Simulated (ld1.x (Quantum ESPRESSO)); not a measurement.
# What one change does to a pseudopotential (Po (Z = 84), TM)

Po, norm-conserving Troullier–Martins (Kleinman–Bylander form), made with ld1.x (Quantum ESPRESSO) 7.5 (PBE, fully relativistic). Core [Xe] 4f14 5d10, reference 6s2 6p4. Waves: 6s (bound): rc 1.55 bohr; 6p (bound): rc 1.65 bohr; 6d channel at 0.4 Ry: rc 1.75 bohr. Local part: all-electron potential smoothed inside 1.55 bohr (lloc = -2). Core correction: none.

Open shells are filled in proportion to 2j + 1 (rel_dist='average').

All-electron outer shells of the reference configuration (PBE, scalar-relativistic, ld1.x):

| shell | level (eV) | outermost node (bohr) | outermost maximum (bohr) |
| --- | --- | --- | --- |
| 5p | -106.19 | 0.47 | 0.83 |
| 5d | -33.23 | 0.50 | 0.99 |
| 6s | -16.91 | 0.96 | 1.79 |
| 6p | -5.62 | 1.11 | 2.30 |

Change: local potential the p channel.

Cutoffs: the cutoffs (Ry, on a coarse ladder) from which the occupation-weighted sum of valence levels, in a spherical-Bessel basis at the reference potential, stays within 10 and 1 mRy of its value at 400 Ry; they do not see the model core or the augmentation charge, which bear on the density cutoff. Errors are all-electron minus pseudo energies relative to the spin-unpolarised reference configuration.

Task: Predict the effect on cutoff, ghosts and configuration errors.

Result: The potential gets softer (100 Ry and 160 Ry → 80 Ry and 160 Ry); both files keep a bound ghost (d, s); the miss of the reference levels goes from 0.00 to 2.06 eV; of the 7 tests that both files solve, the error grows in 6 and shrinks in 1 by more than 15 % and 0.3 meV (median size 139.5 → 536.9 meV); the range in which the s phases agree widens (upper end -1.1 → at the end of the scan); the range in which the d3/2 phases agree widens (upper end 1.3 → 3.9). In the changed file the local p channel has no projectors, so it cannot carry the spin–orbit splitting, and the file is wrong for that shell.

```csv
quantity,base,changed
"cutoff, loose",100 Ry,80 Ry
"cutoff, tight",160 Ry,160 Ry
loose cutoff by channel (10 mRy a level),"s 30 Ry, p 70 Ry","s 35 Ry, p 35 Ry"
bound ghosts,"d3/2, d5/2, s","s, d3/2, d5/2"
"largest miss of a reference level, eV",0.00,2.06
"error for 6s2 6p3, meV [ΔE 9.39 eV]",+19,+537
"error for 6s2 6p2, meV [ΔE 26.58 eV]",+140,+1288
"error for 6s2 6p1, meV [ΔE 52.33 eV]",+494,+2305
"error for 6s2 6p3.5, meV [ΔE 3.77 eV]",+3.7,+244
"error for 6s2 6p0, meV [ΔE 87.21 eV]",+1344,+3712
"error for 6s1 6p4, meV [ΔE 21.25 eV]",+171,+66
"error for 6s1 6p5, meV [ΔE 11.17 eV]",+88,-438
s: phases at 1.89 bohr within 0.05 rad from the reference energy up to (Ry; the scan ends near 5),-1.1,to the end of the scan
p1/2: phases at 1.89 bohr within 0.05 rad from the reference energy up to (Ry; the scan ends near 5),0.2,n/a
p3/2: phases at 1.89 bohr within 0.05 rad from the reference energy up to (Ry; the scan ends near 5),0.2,n/a
d3/2: phases at 1.89 bohr within 0.05 rad from the reference energy up to (Ry; the scan ends near 5),1.3,3.9
d5/2: phases at 1.89 bohr within 0.05 rad from the reference energy up to (Ry; the scan ends near 5),1.3,to the end of the scan
```

Changed file: These tests converged, but a pseudo level misses the all-electron one widely, so the file describes the atom poorly there or has found another state: 6s2 6p3: 6p by 2.5 eV; 6s2 6p2: 6p by 3.0 eV; 6s2 6p1: 6p by 3.6 eV; 6s2 6p3.5: 6p by 2.3 eV; 6s2 6p0: empty 6p by 4.4 eV; 6s1 6p4: 6p by 2.5 eV; 6s1 6p5: 6p by 2.1 eV. A true bound ghost makes a file unfit for plane-wave use even where its test errors are small: the radial tests pick states by their node count and pass the ghost by.

The phases are scanned on a grid, which can step over a narrow ghost, so a range of agreement may be shorter than given.

Of two timed runs behind this, the shorter took 4 s of wall time and the longer 5.6 s, on one thread (processor not recorded).
